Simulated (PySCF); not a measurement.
NQR parameters of `CC#[N]->[Sn]([F])([F])([F])([F])<-[N]#CC`, C$_{4}$H$_{6}$F$_{4}$N$_{2}$Sn

Bonds: Sn1-N2, Sn1-F8, Sn1-N9, Sn1-F15, Sn1-F16, Sn1-F17, N2-C3, C3-C4, N9-C10, C10-C11. C4 carries H5, H6, H7; C11 carries H12, H13, H14.

Level of theory for the field gradients with picture change: PBE0/pcSseg-1 (x2c-TZVPall-2c with s functions decontracted on Sn), spin–orbit X2C-1e with SNSO screening, isolated molecule, finite nuclei, structure from PBE0-D3(BJ)/def2-SVP (PySCF 2.14 with density-fitted X2C routines).

Quadrupole moments (barn): 14N 0.02044.

Problem. Give Vzz, the asymmetry η and eQq/h.

Solution. 
| nucleus | atoms | Vzz (au) | η | eQq/h (MHz) |
| --- | --- | --- | --- | --- |
| 14N | N2/N9 | -0.636 | 0.07 | -3.06 |

Problem. What do the heavy atoms' gradients become without picture change?

Solution. 
```tsv
atoms	with picture change	without
Sn1	-1.404	-1.565
```

Vzz in au. Without picture change the untransformed operator acts on decoupled orbitals, whose amplitude near the nucleus is too large.

Time and hardware: the PySCF run behind this (17 atoms in its input) took 8.5 min (wall time) on one thread of Arm Neoverse V1, with a peak memory of 2.2 GiB. The host was shared, so the time is rough.
